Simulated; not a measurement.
trans-Hf(py)2Cl4 (C10H10Cl4HfN2): single points at one geometry.

```yaml
crystal:
  periodic: [false, false, false]
  atoms:
    - {symbol: C, position_ang: [0.843330, 0.773313, 3.018504]}
    - {symbol: C, position_ang: [0.864098, 0.800143, 4.409872]}
    - {symbol: C, position_ang: [-0.034173, -0.005456, 5.112756]}
    - {symbol: C, position_ang: [-0.921779, -0.811575, 4.397019]}
    - {symbol: C, position_ang: [-0.880489, -0.785259, 3.006093]}
    - {symbol: C, position_ang: [-0.730162, 0.892477, -3.014806]}
    - {symbol: C, position_ang: [-0.746118, 0.928712, -4.406025]}
    - {symbol: C, position_ang: [0.033059, 0.010544, -5.112949]}
    - {symbol: C, position_ang: [0.802731, -0.911906, -4.401164]}
    - {symbol: C, position_ang: [0.768179, -0.883947, -3.010086]}
    - {symbol: Cl, position_ang: [2.431171, -0.022870, -0.028299]}
    - {symbol: Cl, position_ang: [-2.429708, 0.017530, -0.057604]}
    - {symbol: Cl, position_ang: [0.020743, 2.428765, 0.048310]}
    - {symbol: Cl, position_ang: [-0.020061, -2.434434, 0.039179]}
    - {symbol: Hf, position_ang: [0.000467, -0.002875, 0.000046]}
    - {symbol: N, position_ang: [-0.013713, -0.005924, 2.331647]}
    - {symbol: N, position_ang: [0.014502, 0.002279, -2.331702]}
    - {symbol: H, position_ang: [1.525188, 1.385478, 2.421688]}
    - {symbol: H, position_ang: [1.576581, 1.446218, 4.926864]}
    - {symbol: H, position_ang: [-0.042407, -0.005012, 6.206386]}
    - {symbol: H, position_ang: [-1.641827, -1.457452, 4.903671]}
    - {symbol: H, position_ang: [-1.553575, -1.397504, 2.399468]}
    - {symbol: H, position_ang: [-1.321517, 1.589930, -2.415013]}
    - {symbol: H, position_ang: [-1.363388, 1.668576, -4.919750]}
    - {symbol: H, position_ang: [0.040588, 0.013978, -6.206577]}
    - {symbol: H, position_ang: [1.426882, -1.648697, -4.910971]}
    - {symbol: H, position_ang: [1.351427, -1.585022, -2.406567]}
basis:
  gaussian: {orbitals: def2-TZVP, fitting: {mean_field: def2-universal-jkfit}, initial_orbitals: start.molden}
hamiltonian: {xc: pbe, dispersion: d4}
scf: {omitted_lower_state_checks: [starts]}
output: {forces: true, orbitals: {seedname: orbitals}}
```

The file start.molden holds the orbitals of an earlier run on this structure, at another level or in another basis.

```sh
$ dft run in.yaml --threads 2 --pin off --events-out ev --progress --plain --max-ram 22528MiB --backend cuda --devices 0, --max-vram 18GiB
```

It prints (some lines left out):

```
Functional definition: PBE
1823 factors; integrals over basis functions are off by at most 3.9e-1 eV
mean field evaluation 1: about -64889.2051 eV, gradient 2.1e1 eV
mean field evaluation 2: about -64889.5649 eV, gradient 4.1e-1 eV
mean field evaluation 4: about -64889.5618 eV, gradient 1.7e-3 eV
mean field -64889.56179281 eV, -2384.6474121610 hartree, gradient 1.1e-5 eV, S^2 0.000000; 0 other end points of the search recorded, 0 dependent functions left out
reference -64889.56186291 eV, -2384.6474147373 hartree; 82, 82 occupied and 538, 538 virtual orbitals, 1823 factors
Total energy: -64890.71639446 eV, -2384.6898429890 hartree
Atom 0 at     0.843330     0.773313     3.018504 Å, force     0.114240     0.098111     0.116451 eV/Å
Atom 1 at     0.864098     0.800143     4.409872 Å, force    -0.018346    -0.017193     0.009494 eV/Å
Atom 2 at    -0.034173    -0.005456     5.112756 Å, force    -0.000199    -0.000198     0.005593 eV/Å
Atom 3 at    -0.921779    -0.811575     4.397019 Å, force     0.018712     0.016822     0.009607 eV/Å
Atom 4 at    -0.880489    -0.785259     3.006093 Å, force    -0.115982    -0.097205     0.113983 eV/Å
Atom 5 at    -0.730162     0.892477    -3.014806 Å, force    -0.092158     0.118924    -0.115313 eV/Å
Atom 6 at    -0.746118     0.928712    -4.406025 Å, force     0.014482    -0.020145    -0.009718 eV/Å
Atom 7 at     0.033059     0.010544    -5.112949 Å, force     0.001312     0.000124    -0.005264 eV/Å
Atom 8 at     0.802731    -0.911906    -4.401164 Å, force    -0.015106     0.020190    -0.009438 eV/Å
Atom 9 at     0.768179    -0.883947    -3.010086 Å, force     0.092810    -0.118770    -0.113911 eV/Å
Atom 10 at     2.431171    -0.022870    -0.028299 Å, force     0.018139    -0.001361    -0.000014 eV/Å
Atom 11 at    -2.429708     0.017530    -0.057604 Å, force    -0.018316     0.001311    -0.000293 eV/Å
Atom 12 at     0.020743     2.428765     0.048310 Å, force     0.000582     0.018884    -0.000441 eV/Å
Atom 13 at    -0.020061    -2.434434     0.039179 Å, force    -0.001055    -0.018906    -0.000139 eV/Å
Atom 14 at     0.000467    -0.002875     0.000046 Å, force     0.000789     0.000435    -0.000509 eV/Å
Atom 15 at    -0.013713    -0.005924     2.331647 Å, force     0.000291    -0.000343    -0.097438 eV/Å
Atom 16 at     0.014502     0.002279    -2.331702 Å, force    -0.000177    -0.000024     0.096861 eV/Å
Atom 17 at     1.525188     1.385478     2.421688 Å, force    -0.080386    -0.069870     0.048333 eV/Å
Atom 18 at     1.576581     1.446218     4.926864 Å, force    -0.055094    -0.049622    -0.039963 eV/Å
Atom 19 at    -0.042407    -0.005012     6.206386 Å, force     0.000691    -0.000330    -0.085143 eV/Å
Atom 20 at    -1.641827    -1.457452     4.903671 Å, force     0.055762     0.049549    -0.039028 eV/Å
Atom 21 at    -1.553575    -1.397504     2.399468 Å, force     0.079554     0.069802     0.049788 eV/Å
Atom 22 at    -1.321517     1.589930    -2.415013 Å, force     0.065502    -0.083901    -0.048413 eV/Å
Atom 23 at    -1.363388     1.668576    -4.919750 Å, force     0.047197    -0.057498     0.039610 eV/Å
Atom 24 at     0.040588     0.013978    -6.206577 Å, force    -0.001022    -0.000585     0.085126 eV/Å
Atom 25 at     1.426882    -1.648697    -4.910971 Å, force    -0.047768     0.057242     0.039156 eV/Å
Atom 26 at     1.351427    -1.585022    -2.406567 Å, force    -0.064457     0.084557    -0.048977 eV/Å
Dipole moment:    -0.000551     0.002152    -0.000247 e Å
Checks for a lower state left out: starts
```

It took 6 s on 2 threads of AMD EPYC 7R13 on a shared host and a share (18 GiB) of an NVIDIA H100 80GB HBM3, peak host memory 1.1 GiB.

First input, but with `gaussian: {orbitals: def2-SVP, initial_orbitals: start.molden}`, `output: {orbitals: {seedname: orbitals}}` (abridged; 2.8 s):

```
Functional definition: PBE
mean field -64857.85267171 eV, -2383.4821234539 hartree, gradient 1.7e-5 eV, S^2 0.000000
Total energy: -64859.00729596 eV, -2383.5245551123 hartree
Checks for a lower state left out: starts
```

As the first input, with `hamiltonian: {xc: r2scan, dispersion: d4}`, `output: {orbitals: {seedname: orbitals}}` (abridged; 4 s):

```
Functional definition: r2SCAN
mean field -64916.69172995 eV, -2385.6444189616 hartree, gradient 1.3e-5 eV, S^2 0.000000
Total energy: -64917.02491136 eV, -2385.6566631524 hartree
Checks for a lower state left out: starts
```

Geometry: r2SCAN-D4/def2-SVP.

In the def2 sets Hf takes a core potential; there is no spin–orbit coupling. Single mean-field runs in def2-TZVP are fitted with def2-universal-jkfit. The restricted singlet is unstable towards broken spin symmetry in Hartree–Fock (as tested in another run); at PBE-D4/def2-TZVP, PBE-D4/def2-SVP, r2SCAN-D4/def2-TZVP this wasn't settled. Another isomer (singlet) lies 0.06 eV lower at PBE0-D4/def2-TZVP; other spin states weren't run for this one.
